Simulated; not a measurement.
Reactions of `O[SiH](Cl)C[SiH](O)Cl`.

Calculated with an electronic-structure code (gas phase, PBE0-D4/def2-TZVP geometries, no zero-point term in ΔE). CCSD(T)/CBS is the MP2 limit (def2-TZVPP, def2-QZVPP) plus CCSD(T) − MP2 in def2-TZVPP, frozen cores. This one scheme is used for every species. One conformer a species, not always the lowest.

(1) Order these by ΔE at CCSD(T)/CBS, lowest first. (Best estimate.)
A. `O[Si@H](Cl)C[Si@H](O)Cl` + `O[SiH](F)F` → `O[Si@H](Cl)[Si@@H](O)F` + `O[SiH](Cl)CF`
B. `O[Si@H](Cl)C[Si@H](O)Cl` + NH₃ → `N[SiH](O)Cl` + `C[SiH](O)Cl`
C. `O[Si@H](Cl)C[Si@H](O)Cl` + HCl → `O[SiH](Cl)Cl` + `C[SiH](O)Cl`
D. `O[Si@H](Cl)C[Si@H](O)Cl` + `F[SiH2]Cl` → `O[Si@H](Cl)[Si@H](F)Cl` + `C[SiH](O)Cl`

Largest T1 diagnostic: 0.012, for `O[Si@H](Cl)[Si@@H](O)F`.

Answers

(1) C (-19.3 kcal/mol), B (-11.2 kcal/mol), D (+9.8 kcal/mol), A (+79.1 kcal/mol).

Wall times of runs on species here: CCSD(T)/def2-TZVPP single point (11 runs), 0.25 s to 6.8 min each. They ran on 2 to 4 threads of various AMD EPYC and Arm Neoverse processors (where recorded), plus one NVIDIA H100 GPU for 2 of the runs. Some shared hosts and GPUs; development build.
